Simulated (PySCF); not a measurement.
Isomers of C4H6O2Si.

All values: PBE0/pcSseg-1 (PySCF) at GFN2-xTB geometries, gas phase, one conformer each.

Problem. Rank by LUMO energy, highest first.
A. `[OH:1][SiH2:2][c:3]1[cH:4][cH:5][o:6][cH:7]1` with H–O1–Si2–C3 57°, O1–Si2–C3–C4 -172°
B. `[CH2:1]=[C:2]1[SiH2:3][C@H:4]1[O:5][CH:6]=[O:7]` with Si3–C4–O5–C6 -134°, C4–O5–C6–O7 0°
C. `[O:1]=[C:2]=[C:3]([CH:4]=[O:5])[CH2:6][SiH3:7]` with C2–C3–C4–O5 179°, C2–C3–C6–Si7 -107°
D. `[CH:1]#[C:2][C:3](=[O:4])[CH2:5][SiH2:6][OH:7]` with C2–C3–C5–Si6 111°, C3–C5–Si6–O7 46°, C5–Si6–O7–H -17°
E. `[CH:1]#[C:2][C:3](=[O:4])[O:5][SiH2:6][CH3:7]` with C2–C3–O5–Si6 180°, C3–O5–Si6–C7 180°

Solution. A (0.01 eV), B (-1.08 eV), E (-1.45 eV), C (-1.81 eV), D (-2.11 eV).

Problem. Rank by the lowest Hirshfeld charge on any atom, lowest value first.
A. `[O:1]=[C:2]=[C:3]([CH:4]=[O:5])[CH2:6][SiH3:7]` with C2–C3–C4–O5 179°, C2–C3–C6–Si7 -107°
B. `[CH2:1]=[C:2]1[SiH2:3][C@H:4]1[O:5][CH:6]=[O:7]` with Si3–C4–O5–C6 -134°, C4–O5–C6–O7 0°
C. `[OH:1][SiH2:2][c:3]1[cH:4][cH:5][o:6][cH:7]1` with H–O1–Si2–C3 57°, O1–Si2–C3–C4 -172°
D. `[CH:1]#[C:2][C:3](=[O:4])[O:5][SiH2:6][CH3:7]` with C2–C3–O5–Si6 180°, C3–O5–Si6–C7 180°

Solution. C (-0.309 e), B (-0.261 e), D (-0.237 e), A (-0.222 e).

Problem. Rank by the highest IAO charge on any atom, highest value first.
A. `[O:1]=[C:2]=[C:3]([CH:4]=[O:5])[CH2:6][SiH3:7]` with C2–C3–C4–O5 179°, C2–C3–C6–Si7 -107°
B. `[CH:1]#[C:2][C:3](=[O:4])[CH2:5][SiH2:6][OH:7]` with C2–C3–C5–Si6 111°, C3–C5–Si6–O7 46°, C5–Si6–O7–H -17°
C. `[CH2:1]=[C:2]1[SiH2:3][C@H:4]1[O:5][CH:6]=[O:7]` with Si3–C4–O5–C6 -134°, C4–O5–C6–O7 0°
D. `[OH:1][SiH2:2][c:3]1[cH:4][cH:5][o:6][cH:7]1` with H–O1–Si2–C3 57°, O1–Si2–C3–C4 -172°
E. `[CH:1]#[C:2][C:3](=[O:4])[O:5][SiH2:6][CH3:7]` with C2–C3–O5–Si6 180°, C3–O5–Si6–C7 180°

Solution. B (+1.051 e), D (+1.032 e), E (+0.999 e), C (+0.643 e), A (+0.615 e).

All values together:

```json
{"SMILES": "O=C=C(C=O)C[SiH3]", "μ (D)": "1.81", "HOMO (eV)": "-7.32", "LUMO (eV)": "-1.81", "lowest IAO charge (e)": "-0.514 (C)", "highest IAO charge (e)": "+0.615 (Si)", "lowest Hirshfeld charge (e)": "-0.222 (O)", "highest Hirshfeld charge (e)": "+0.313 (Si)"}
{"SMILES": "C=C1[SiH2][C@H]1OC=O", "μ (D)": "2.70", "HOMO (eV)": "-7.34", "LUMO (eV)": "-1.08", "lowest IAO charge (e)": "-0.455 (O)", "highest IAO charge (e)": "+0.643 (Si)", "lowest Hirshfeld charge (e)": "-0.261 (O)", "highest Hirshfeld charge (e)": "+0.316 (Si)"}
{"SMILES": "C#CC(=O)O[SiH2]C", "μ (D)": "2.48", "HOMO (eV)": "-8.34", "LUMO (eV)": "-1.45", "lowest IAO charge (e)": "-0.732 (C)", "highest IAO charge (e)": "+0.999 (Si)", "lowest Hirshfeld charge (e)": "-0.237 (O)", "highest Hirshfeld charge (e)": "+0.416 (Si)"}
{"SMILES": "O[SiH2]c1ccoc1", "μ (D)": "1.42", "HOMO (eV)": "-6.85", "LUMO (eV)": "0.01", "lowest IAO charge (e)": "-0.792 (O)", "highest IAO charge (e)": "+1.032 (Si)", "lowest Hirshfeld charge (e)": "-0.309 (O)", "highest Hirshfeld charge (e)": "+0.397 (Si)"}
{"SMILES": "C#CC(=O)C[SiH2]O", "μ (D)": "3.50", "HOMO (eV)": "-8.13", "LUMO (eV)": "-2.11", "lowest IAO charge (e)": "-0.800 (O)", "highest IAO charge (e)": "+1.051 (Si)", "lowest Hirshfeld charge (e)": "-0.313 (O)", "highest Hirshfeld charge (e)": "+0.419 (Si)"}
```

Conformers: `[O:1]=[C:2]=[C:3]([CH:4]=[O:5])[CH2:6][SiH3:7]` with C2–C3–C4–O5 179°, C2–C3–C6–Si7 -107°; `[CH2:1]=[C:2]1[SiH2:3][C@H:4]1[O:5][CH:6]=[O:7]` with Si3–C4–O5–C6 -134°, C4–O5–C6–O7 0°; `[CH:1]#[C:2][C:3](=[O:4])[O:5][SiH2:6][CH3:7]` with C2–C3–O5–Si6 180°, C3–O5–Si6–C7 180°; `[OH:1][SiH2:2][c:3]1[cH:4][cH:5][o:6][cH:7]1` with H–O1–Si2–C3 57°, O1–Si2–C3–C4 -172°; `[CH:1]#[C:2][C:3](=[O:4])[CH2:5][SiH2:6][OH:7]` with C2–C3–C5–Si6 111°, C3–C5–Si6–O7 46°, C5–Si6–O7–H -17°.

Run times: 5 timed runs behind this (PBE0/pcSseg-1 NMR shielding; inputs of 13 atoms) took 18 to 41 s of wall time each (median 34 s), on one thread of various Arm Neoverse processors. The hosts were shared with other jobs.
